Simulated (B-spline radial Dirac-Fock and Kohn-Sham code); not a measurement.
Kohn-Sham estimates against Dirac-Fock for the levels of Pu⁵⁷⁺

System: Pu⁵⁷⁺ in the configuration [Kr] 4d1.

The density-functional columns are spherical, spin-unpolarised Dirac-Kohn-Sham results without Breit or QED terms: −ε is minus the orbital energy of the initial state and ΔSCF the difference of two total energies. The reference in the last column comes from relaxed Dirac-Fock hole states (ΔSCF) with Breit and QED corrections and a finite nucleus. All numbers are from an atomic code on a B-spline grid, in eV; a selection of levels is shown. The Kohn-Sham columns are given as differences from the reference. For the 1s level of heavy atoms much of the gap between ΔSCF and the reference is the Breit and QED part, -797.7 eV here; for other levels the error of the functional can be larger.

| level | LDA −ε − DF | LDA ΔSCF − DF | Dirac-Fock |
| --- | --- | --- | --- |
| 1s | -42.3 | +795.7 | 125054.3 |
| 2s | -217.0 | -24.8 | 26370.5 |
| 2p1/2 | -140.2 | +101.6 | 25530.6 |
| 2p3/2 | -185.1 | +8.2 | 21312.6 |
| 3s | -140.4 | -61.7 | 9061.8 |
| 3p1/2 | -113.2 | -29.3 | 8691.9 |
| 3p3/2 | -112.3 | -37.8 | 7670.8 |
| 3d3/2 | -80.7 | +5.5 | 7105.8 |
| 3d5/2 | -84.1 | -0.9 | 6901.9 |
| 4s | -53.7 | -12.8 | 4277.2 |
| 4p1/2 | -30.2 | +11.5 | 4100.5 |
| 4p3/2 | -34.3 | +3.9 | 3761.0 |
| 4d | -33.9 | +5.6 | 3485.4 |

Values without a named source are computed, but for edge energies of neutral atoms, which are taken from tables.
